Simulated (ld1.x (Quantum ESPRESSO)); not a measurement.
Scattering properties, TM potential for Pu (Z = 94)

```
Element                 : Pu (Z = 94)
Generator               : ld1.x (Quantum ESPRESSO) 7.5
Type                    : norm-conserving Troullier–Martins (Kleinman–Bylander form)
Functional              : LDA (PZ)
Relativity              : scalar-relativistic
Frozen core             : [Rn]
Valence charge          : 8
Reference configuration : 5f6 6d0 7s1 7p1
Partial waves           : 7p (bound): rc 3.85 bohr; 6d (bound, empty): rc 2.80 bohr; 5f (bound): rc 1.70 bohr; 7s (bound): rc 3.65 bohr
Local potential         : the s channel
Core correction         : Bessel-smoothed model core, default radius (core density twice the valence density)
```

The phase is arctan(r·u′/u) with u = r·R(r), unwrapped; energies in Ry, scanned from -2 to 5 Ry. A pole is an energy at which the radial function vanishes at the test radius. The pseudo phase is shifted by a multiple of π to meet the all-electron one at the reference energy, and phase errors are pseudo minus all-electron; the curves can meet again beyond the range given. Levels narrower than the energy grid can be missing from the lists of poles.

```json
{"channel": "s", "radius (bohr)": "4.21", "reference energy (Ry)": "-0.37", "poles, all-electron": "0.24, 3.72", "poles, pseudo": "0.22, 2.59", "unbroken range about the reference energy with phases within 0.05 rad": "below 0.9", "phase error 1 Ry above the reference energy (rad)": "-0.020"}
{"channel": "p", "radius (bohr)": "4.21", "reference energy (Ry)": "-0.13", "poles, all-electron": "-1.75, 1.13, 4.97", "poles, pseudo": "0.90, 3.88", "unbroken range about the reference energy with phases within 0.05 rad": "-1.7 to 0.8", "phase error 1 Ry above the reference energy (rad)": "-0.055"}
{"channel": "d", "radius (bohr)": "4.21", "reference energy (Ry)": "-0.19", "poles, all-electron": "0.06, 2.62", "poles, pseudo": "0.06, 2.99", "unbroken range about the reference energy with phases within 0.05 rad": "below 0.8", "phase error 1 Ry above the reference energy (rad)": "+0.055"}
{"channel": "f", "radius (bohr)": "4.21", "reference energy (Ry)": "-0.27", "poles, all-electron": "-0.25, 1.77, 4.91", "poles, pseudo": "-0.25, 2.36", "unbroken range about the reference energy with phases within 0.05 rad": "below 0.3", "phase error 1 Ry above the reference energy (rad)": "+0.551"}
```

Phases in the f channel:

```csv
E (Ry),all-electron,pseudo
-2.00,1.413,1.413
-1.52,1.393,1.393
-1.04,1.362,1.363
-0.56,1.301,1.305
-0.08,-1.858,-1.847
0.40,-2.170,-2.088
0.88,-3.930,-3.299
1.36,-4.575,-4.414
1.84,-4.728,-4.620
2.32,-4.840,-4.707
2.80,-5.076,-4.769
3.28,-7.022,-4.834
3.76,-7.664,-4.946
4.24,-7.780,-5.361
4.72,-7.837,-7.259
```

The calculation behind this needed 2.9 s on one thread (processor not recorded).
